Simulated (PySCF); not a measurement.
# A small calculation by hand: oscillator strength and radiative lifetime

Al(F)(Me)2(SH2) (C2H8AlFS), SMILES S.[CH3][Al]([CH3])[F] (of its parts, which are bonded in the computed structure), neutral, multiplicity 1.

Geometry optimised at ωB97X-D3(BJ)/def2-SVP. The structure was generated by enumeration; whether it is a known compound was not checked.

TDA-PBE/def2-SVPD run with PySCF puts the first singlet state with f over 0.02 at 5.89 eV (vertical), with the transition dipole (-0.390, -0.293, -0.125) in atomic units.

Task: Find the oscillator strength, the wavelength and the radiative lifetime that this transition would have in vacuum if emission retraced absorption.

Result: 
|μ|² = 0.2536 au, so |μ| = 1.28 D. ΔE = 5.89/27.211 = 0.2165 hartree. f = (2/3) ΔE |μ|² = 0.037 (the program prints 0.037).
λ = 1239.84/5.89 = 210 nm; ν = 47506 cm⁻¹.
Einstein's coefficient A = 0.6670 ν² f s⁻¹ (ν in cm⁻¹) = 5.5e7 s⁻¹, so τ = 1/A = 18 ns. This state is S4; the lower singlets have f = 0.013, 0.011, 0.003. The figure is the radiative limit of this one transition; relaxation, internal conversion, crossing to triplets and a medium change what is measured.
